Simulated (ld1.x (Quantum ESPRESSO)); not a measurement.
**An odd input for ld1.x (Quantum ESPRESSO) 7.5 (tin (Sn))**

Command:

```bash
ld1.x < Sn.in > Sn.out
```

Input:

```
&input
   title='Sn', zed=50., rel=2, dft='PBE', iswitch=3,
   config='[Kr] 4d10 5s2 5p2', rel_dist='average',
   nld=5, rlderiv=1.70, eminld=-9.0, emaxld=5.0, deld=0.04
 /
 &inputp
   pseudotype=2, tm=.true., lloc=-1, rcloc=0.80,
   nlcc=.true., new_core_ps=.true.,
   file_pseudopw='Sn.UPF', file_wfcaegen='ae.wfc', file_wfcncgen='nc.wfc', file_beta='beta', file_chi='chi'
 /
3
5S  1  0   2.00   0.00  1.55  1.55  0.0
4P  2  1   6.00   0.00  0.05  0.05  0.0
4D  3  2  10.00   0.00  0.95  0.95  0.0
 &test
   configts(1)='4p6 4d10 5s2 5p2'
 /
```

This is an input that runs to its end, with one change: radius of 4P set to 0.05 bohr. The unchanged file is no sound one. Note: ghost states, extra bound levels that the all-electron valence spectrum of the same l lacks: s at -391.6 eV, s at -28.6 eV. A true bound ghost makes a file unfit for plane-wave use. The potential misses its own reference levels by up to 0.3 eV. ld1.x takes every shell without a wave as core, so the model core holds the 5p electrons as well and exchange and correlation see them twice. This cancels in the reference configuration, but the file is broken for other ones, and its errors say nothing about a proper core correction.

How does the run end?

The program stops in the test that follows the generation: "run_pseudo: Errors in PS-KS equation".

```
     Wfc 4D LC norm =  0.99967820 SC norm =  0.00032164 missing  0.00000015

     Wfc 4D LC norm =  0.99968552 SC norm =  0.00030923 missing  0.00000525

      Wfc   5S  rcut= 1.550  Using Troullier-Martins method

      Wfc   4P  rcut= 0.050  Using Troullier-Martins method

      Wfc   4P  rcut= 0.050  Using Troullier-Martins method

      Wfc   4D  rcut= 0.940  Using Troullier-Martins method

      Wfc   4D  rcut= 0.940  Using Troullier-Martins method

       Warning: n=2, l=1 expected 0 nodes, found 2
       Setting wfc to zero for this iteration
       (This warning will only be printed once per wavefunction)

       Warning: n=3, l=1 expected 1 nodes, found 3
       Setting wfc to zero for this iteration
       (This warning will only be printed once per wavefunction)

     ------------------- End of pseudopotential generation -------------------

     Computing logarithmic derivative in   1.70190

       Warning: n=1, l=0 expected 0 nodes, found 2
       Setting wfc to zero for this iteration
       (This warning will only be printed once per wavefunction)

       Warning: n=3, l=2 expected 0 nodes, found 1
       Setting wfc to zero for this iteration
       (This warning will only be printed once per wavefunction)

 %%%%%%%%%%%%%%%%%%%%%%%%%%%%%%%%%%%%%%%%%%%%%%%%%%%%%%%%%%%%%%%%%%%%%%%%%%%%%%
     Error in routine run_pseudo (1):
     Errors in PS-KS equation
 %%%%%%%%%%%%%%%%%%%%%%%%%%%%%%%%%%%%%%%%%%%%%%%%%%%%%%%%%%%%%%%%%%%%%%%%%%%%%%

     stopping ...
```

Time and hardware: of two timed runs behind this (1 unconverged or failed), the shorter lasted 3.2 s of wall time and the longer 4.1 s, on one thread (processor not recorded).
